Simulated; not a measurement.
Question: Charge is removed step by step from the 6p3/2 level of Ra, starting from [Hg] 6p(1/2: 2, 3/2: 4) 7s2. Method: Dirac Kohn-Sham, PBE, spin-unpolarised, spherical densities, point nucleus; computed with a radial shooting solver on a logarithmic mesh with Libxc functionals. At the starting occupation the eigenvalue is -15.091 eV. Estimate the energy to remove one whole electron from this level, the eigenvalue at the end, and how far E(n) bends from a straight line.

Answer: Delta-SCF 19.203 eV; final eigenvalue -23.504 eV; the deviation from the straight line is -1.053 eV at 0.5 electron removed, the largest on the grid computed. Slater's transition state (half an electron removed) gives 19.156 eV. Integrating minus the eigenvalue over the occupation (Janak's theorem) gives 19.203 eV. The mean slope of the eigenvalue, de/dn, is 8.41 eV per electron.

Timing: 5 timed runs behind this needed 0.15 to 0.16 s of wall time each (median 0.16 s), on one thread (processor not recorded).
